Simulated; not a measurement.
Values are calculated unless marked as measured or tabulated.
Cf49+, configuration [Kr] 4d10 4f3 (the NIST ground configuration).

Code: a radial shooting solver on a logarithmic mesh with Libxc functionals. Model: Dirac Kohn-Sham, exchange-only PBE, spin-unpolarised, spherical densities, finite nucleus; open shells fill j = l - 1/2 first; Fermi nuclear charge, rms radius 5.84 fm (estimated from 0.836 A^(1/3) + 0.57 fm).

Energy parts (Ry):
total: -62954.8845
kinetic: 80703.3938
electron-nucleus: -156883.3406
Hartree: 14105.5889
exchange: -880.5265

Orbitals (lengths in bohr, moments of r in powers of bohr; <r^-3> diverges for s and p1/2; r(max) is where P^2 peaks):
orbital  occ.  eigenvalue (Ry)      <r^2>      <r>    r(max)  <r^-3>  small-component weight
1s1/2       2        -10099.09  0.0002181  0.01240  0.007213       -                1.48e-01
2s1/2       2        -2068.890   0.003176  0.05116   0.04398       -                3.53e-02
2p1/2       2        -2007.742   0.002151  0.04100   0.03075       -                3.56e-02
2p3/2       4        -1620.593   0.003308  0.05208   0.04049   44590                2.92e-02
3s1/2       2        -655.0507    0.02038   0.1329    0.1243       -                1.24e-02
3p1/2       2        -626.9129    0.01815   0.1243    0.1145       -                1.23e-02
3p3/2       4        -535.0357    0.02396   0.1435    0.1335   11570                1.05e-02
3d3/2       4        -491.0337    0.01780   0.1233    0.1021    2066                1.04e-02
3d5/2       6        -473.0599    0.01932   0.1289    0.1070    1531                9.92e-03
4s1/2       2        -280.3297    0.08559   0.2753    0.2690       -                5.12e-03
4p1/2       2        -267.4459    0.08350   0.2708    0.2634       -                5.04e-03
4p3/2       4        -239.1466     0.1033   0.3018    0.2955    3692                4.40e-03
4d3/2       4        -219.1307    0.09683   0.2905    0.2795   652.1                4.22e-03
4d5/2       6        -213.6856     0.1023   0.2988    0.2880   473.5                4.07e-03
4f5/2       3        -189.2255    0.08376   0.2716    0.2332   130.0                3.76e-03
4f7/2       0        -187.5530    0.08591   0.2753    0.2366   121.4                3.70e-03

The highest occupied level is 4f5/2 at -2574.5 eV. The electron density at the nucleus is 1.026e+07 e/bohr^3. For comparison, the ionisation energy in NIST's Atomic Spectra Database is 2580 eV (theoretical). In exact Kohn-Sham theory the highest level is minus the ionisation energy, but local and semilocal functionals leave it too shallow, through self-interaction and a potential that decays too fast; potentials with the right tail come closer. The density falls to 0.001 e/bohr^3 at r = 0.87 bohr.

Beside tabulated values, note that spin-unpolarised runs miss the spin-polarisation part of the exchange energy of open shells.

The calculation behind this needed 0.11 s of wall time on one thread (processor not recorded).
